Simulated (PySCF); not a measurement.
CH, charge +1, singlet, geometry from GFN2-xTB (a state made from the parent by changing its charge); CCSD(T)/aug-cc-pVTZ in PySCF.

PySCF was given this input:
```python
from pyscf import gto, scf, cc

mol = gto.M(
    atom='''
C    -0.00000000   -0.00000000   -0.17147693
H     0.00000000    0.00000000    1.02886157
''',
    basis='aug-cc-pvtz',
    charge=1,
    verbose=4,
    max_memory=1800,
)

mf = scf.RHF(mol)
mf.kernel()

mycc = cc.CCSD(mf, frozen=1)
mycc.kernel()
et = mycc.ccsd_t()
print('E(CCSD(T)) = %.10f' % (mycc.e_tot + et))
```

Output, abridged:

```
PySCF version 2.14.0

[INPUT] verbose = 4
[INPUT] num. atoms = 2
[INPUT] num. electrons = 6
[INPUT] charge = 1
[INPUT] spin (= nelec alpha-beta = 2S) = 0
[INPUT] symmetry False subgroup None
[INPUT] Mole.unit = angstrom
[INPUT] Symbol           X                Y                Z      unit          X                Y                Z       unit  Magmom
[INPUT]  1 C      0.000000000000   0.000000000000  -0.171476930000 AA    0.000000000000   0.000000000000  -0.324044434381 Bohr   0.0
[INPUT]  2 H      0.000000000000   0.000000000000   1.028861570000 AA    0.000000000000   0.000000000000   1.944266587390 Bohr   0.0

nuclear repulsion = 2.64513990471854
number of shells = 22
number of NR pGTOs = 83
number of NR cGTOs = 69
basis = aug-cc-pvtz
ecp = {}

******** <class 'pyscf.scf.hf.RHF'> ********
method = RHF
initial guess = minao
damping factor = 0
level_shift factor = 0
DIIS = <class 'pyscf.scf.diis.CDIIS'>
diis_start_cycle = 1
diis_space = 8
diis_damp = 0
SCF conv_tol = 1e-09
SCF conv_tol_grad = None
SCF max_cycles = 50
direct_scf = True
direct_scf_tol = 1e-13
Set gradient conv threshold to 3.16228e-05
Initial guess from minao.
init E= -37.877570113443
  HOMO = -0.259428201709124  LUMO = -0.067774727327811  gap/eV = 5.21516
cycle= 1 E= -37.7994921107504  delta_E= 0.0781  |g|= 0.482  |ddm|= 0.81
  HOMO = -0.940773738589787  LUMO = -0.461468106913439  gap/eV = 13.04257
cycle= 2 E= -37.9014132370102  delta_E= -0.102  |g|= 0.0932  |ddm|= 0.544
  HOMO = -0.867484466601722  LUMO = -0.337253177647878  gap/eV = 14.42833
cycle= 3 E= -37.9037923430494  delta_E= -0.00238  |g|= 0.0221  |ddm|= 0.108
  HOMO = -0.864781737784353  LUMO = -0.329009064098088  gap/eV = 14.57912
cycle= 4 E= -37.904078490905  delta_E= -0.000286  |g|= 0.00377  |ddm|= 0.0417
  HOMO = -0.865120713943234  LUMO = -0.3291906960835  gap/eV = 14.58340
cycle= 5 E= -37.9040881493691  delta_E= -9.66e-06  |g|= 0.000487  |ddm|= 0.00653
  HOMO = -0.86520165818777  LUMO = -0.329184635773045  gap/eV = 14.58577
cycle= 6 E= -37.9040882901351  delta_E= -1.41e-07  |g|= 3.81e-05  |ddm|= 0.00128
  HOMO = -0.865201626102408  LUMO = -0.329187596469795  gap/eV = 14.58568
cycle= 7 E= -37.9040882909273  delta_E= -7.92e-10  |g|= 5.78e-06  |ddm|= 0.000102
  HOMO = -0.865200878502099  LUMO = -0.329186916191358  gap/eV = 14.58568
Extra cycle  E= -37.9040882909442  delta_E= -1.69e-11  |g|= 1.94e-06  |ddm|= 7.68e-06
converged SCF energy = -37.9040882909442

******** <class 'pyscf.cc.ccsd.CCSD'> ********
CC2 = 0
CCSD nocc = 2, nmo = 68
frozen orbitals 1
max_cycle = 50
direct = 0
conv_tol = 1e-07
conv_tol_normt = 1e-05
diis_space = 6
diis_start_cycle = 0
diis_start_energy_diff = 1e+09
Init t2, MP2 energy = -37.990503374488  E_corr(MP2) -0.0864150835437337
Init E_corr(CCSD) = -0.0864150835452463
cycle = 1  E_corr(CCSD) = -0.103692033095088  dE = -0.0172769495  norm(t1,t2) = 0.0494075
cycle = 2  E_corr(CCSD) = -0.109882957706525  dE = -0.00619092461  norm(t1,t2) = 0.0270314
cycle = 3  E_corr(CCSD) = -0.116249070232676  dE = -0.00636611253  norm(t1,t2) = 0.0163938
cycle = 4  E_corr(CCSD) = -0.11601848542271  dE = 0.00023058481  norm(t1,t2) = 0.00419316
cycle = 5  E_corr(CCSD) = -0.116026621637925  dE = -8.13621522e-06  norm(t1,t2) = 0.00145532
cycle = 6  E_corr(CCSD) = -0.116065384297648  dE = -3.87626597e-05  norm(t1,t2) = 0.000582762
cycle = 7  E_corr(CCSD) = -0.116040967522209  dE = 2.44167754e-05  norm(t1,t2) = 0.000129261
cycle = 8  E_corr(CCSD) = -0.116045290991526  dE = -4.32346932e-06  norm(t1,t2) = 2.73681e-05
cycle = 9  E_corr(CCSD) = -0.11604477795806  dE = 5.13033466e-07  norm(t1,t2) = 6.18713e-06
cycle = 10  E_corr(CCSD) = -0.116044713738068  dE = 6.4219992e-08  norm(t1,t2) = 1.85281e-06
CCSD converged
E(CCSD) = -38.02013300468229  E_corr = -0.116044713738068
CCSD(T) correction = -0.00227511940344353
E(CCSD(T)) = -38.0224081241
```
